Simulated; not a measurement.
A nudged elastic band was laid between two geometries of CH7BrSi2 (11 atoms, charge 0, multiplicity 1).

Computed with RKS PBE0-D4/def2-SVP.

```json
{
 "movable images": "5",
 "climbing image": "yes",
 "spring": "5.0 eV/Å²",
 "optimiser": "quadratic models (default)",
 "start path": "through a guess of the saddle point",
 "force threshold": "0.05 eV/Å",
 "iteration limit": "60",
 "end points": "relaxed"
}
```

Initial state:

```xyz
11
Properties=species:S:1:pos:R:3
Si 0.078 -0.126 -0.793
Br 1.650 -1.600 -1.435
C 0.913 1.472 -0.283
H 1.509 1.880 -1.113
H -0.809 0.099 -1.974
Si -1.084 -1.148 0.965
H 0.153 2.217 0.001
H 1.580 1.307 0.576
H -0.127 -1.426 2.080
H -1.695 -2.430 0.503
H -2.167 -0.246 1.473
```

Final state:

```xyz
11
Properties=species:S:1:pos:R:3
Si -0.750 0.703 -0.431
Br 2.470 -1.429 -1.089
C 0.663 1.667 -0.237
H 1.753 -0.176 -0.960
H -1.674 0.977 -1.566
Si -1.120 -1.155 0.926
H 0.894 2.518 -0.885
H 1.351 1.512 0.601
H -0.028 -1.192 1.941
H -1.113 -2.395 0.096
H -2.446 -1.029 1.605
```

(1) Which bonds break or form, and what moves?

(2) Give the energies along the band, and the barrier.

(3) What is the geometry of the highest image?

Answers

(1) Bonds broken: Si1–Br2, C3–H4. Bonds formed: Br2–H4. CH7BrSi2 becomes BrH + CH6Si2.

(2) The run converged. The highest image is number 5 of 0 to 6, 317.0 kJ/mol above the first end and 15.9 kJ/mol above the last; the last end lies 301.1 kJ/mol above the first. Neighbouring images differ by up to 1.8 eV, so the band resolves the path poorly. A vibrational analysis at the climbing image gives one clearly imaginary mode, 743i cm⁻¹: a first-order saddle point. The orbitals stay closed-shell, which can raise the energy where a bond breaks towards radicals; this wasn't checked here.

```
image  path coordinate (Å)  energy (kJ/mol)  Si1–Br2 (Å)  C3–H4 (Å)  Br2–H4 (Å)
    0                 0.00              0.0         2.25       1.10        3.50
    1                 0.76              3.0         2.25       1.10        3.29
    2                 1.51              7.9         2.25       1.10        3.16
    3                 2.27             24.8         2.28       1.10        2.73
    4                 3.03            146.2         2.61       1.13        2.10
    5                 3.78            317.0         3.23       1.61        1.63
    6                 4.82            301.1         3.92       2.26        1.45
```

(3) 
```xyz
11
Properties=species:S:1:pos:R:3:forces:R:3
Si -0.585 0.549 -0.501 -0.02 -0.03 -0.02
Br 1.990 -1.238 -1.264 0.01 0.00 0.00
C 0.797 1.569 -0.244 0.03 0.04 0.03
H 1.519 0.249 -0.808 -0.01 -0.01 -0.01
H -1.301 0.631 -1.804 0.00 0.00 0.00
Si -1.104 -1.186 0.972 0.00 0.01 0.00
H 1.049 2.386 -0.928 -0.01 0.00 -0.01
H 1.286 1.609 0.735 0.00 0.00 0.00
H -0.027 -1.224 2.001 0.00 0.00 0.00
H -1.206 -2.466 0.219 -0.01 0.00 0.00
H -2.417 -0.880 1.621 0.00 0.00 0.01
```

Run time: 6.6 min on 2 threads of AMD EPYC 7B13 (Zen 3), with other jobs on the host, peak memory 0.33 GiB.
